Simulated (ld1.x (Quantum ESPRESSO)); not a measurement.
lanthanum: PAW pseudisation with PBEsol, fully relativistic reference atom.

The input file (ld1.x (Quantum ESPRESSO) 7.5):

```
&input
   title='La', zed=57., rel=2, dft='PBESOL', iswitch=3,
   config='[Xe] 4f0 5d2 6s1 6p0', rel_dist='average',
   nld=7, rlderiv=4.70, eminld=-4.0, emaxld=5.0, deld=0.02
 /
 &inputp
   pseudotype=3, lpaw=.true., tm=.true., lloc=-2, rcloc=2.90,
   nlcc=.true.,
   which_augfun='BESSEL', rmatch_augfun=1.85,
   file_pseudopw='La.UPF', file_wfcaegen='ae.wfc', file_wfcncgen='nc.wfc', file_beta='beta', file_chi='chi', file_wfcusgen='us.wfc'
 /
8
6S  1  0   1.00   0.00  3.45  4.35  0.0
6S  1  0   0.00   0.20  3.45  4.35  0.0
5P  2  1   6.00   0.00  2.55  3.25  0.0
6P  3  1   0.00   0.00  2.55  3.25  0.0
5D  3  2   2.00   0.00  3.55  4.05  0.0
5D  3  2   0.00   1.55  3.55  4.05  0.0
4F  4  3   0.00   0.00  1.90  2.25  0.0
4F  4  3   0.00   0.30  1.90  2.25  0.0
 &test
   configts(1)='4f0 5p6 5d2 6s1 6p0'
 /
```

Command:

```bash
ld1.x < La.in > La.out
```

Resulting log (shortened: banner, matrices, multipoles, cross overlaps and the repeated all-electron block are left out):

```
[... start of the log left out ...]
     Suggested rho cutoff for augmentation:  44.79 Ry

     Estimated PAW energy = -431.763461 Ryd

     ------------------- End of pseudopotential generation -------------------

     Computing logarithmic derivative in   4.71486

       Warning: n=1, l=0 expected 0 nodes, found 1
       Setting wfc to zero for this iteration
       (This warning will only be printed once per wavefunction)

       Zero norm: self consistency problem; state:  7 (l=  0, j=0.5)

       Warning: n=2, l=1 expected 0 nodes, found 1
       Setting wfc to zero for this iteration
       (This warning will only be printed once per wavefunction)

       Zero norm: self consistency problem; state:  3 (l=  1, j=0.5)
       Zero norm: self consistency problem; state:  4 (l=  1, j=1.5)
       Zero norm: self consistency problem; state:  7 (l=  0, j=0.5)
       Zero norm: self consistency problem; state:  3 (l=  1, j=0.5)
       Zero norm: self consistency problem; state:  4 (l=  1, j=1.5)
       Zero norm: self consistency problem; state:  7 (l=  0, j=0.5)
       Zero norm: self consistency problem; state:  3 (l=  1, j=0.5)
       Zero norm: self consistency problem; state:  4 (l=  1, j=1.5)
       Zero norm: self consistency problem; state:  7 (l=  0, j=0.5)

 %%%%%%%%%%%%%%%%%%%%%%%%%%%%%%%%%%%%%%%%%%%%%%%%%%%%%%%%%%%%%%%%%%%%%%%%%%%%%%
     Error in routine new_paw_hamiltonian (1):
     negative rho
 %%%%%%%%%%%%%%%%%%%%%%%%%%%%%%%%%%%%%%%%%%%%%%%%%%%%%%%%%%%%%%%%%%%%%%%%%%%%%%

     stopping ...
```

The run stopped because the pseudo-density turned negative during the self-consistent test, most likely because a state had been found with a wrong node count and its wave set to zero before.

The run took about 0.86 s on one core of a shared server CPU.
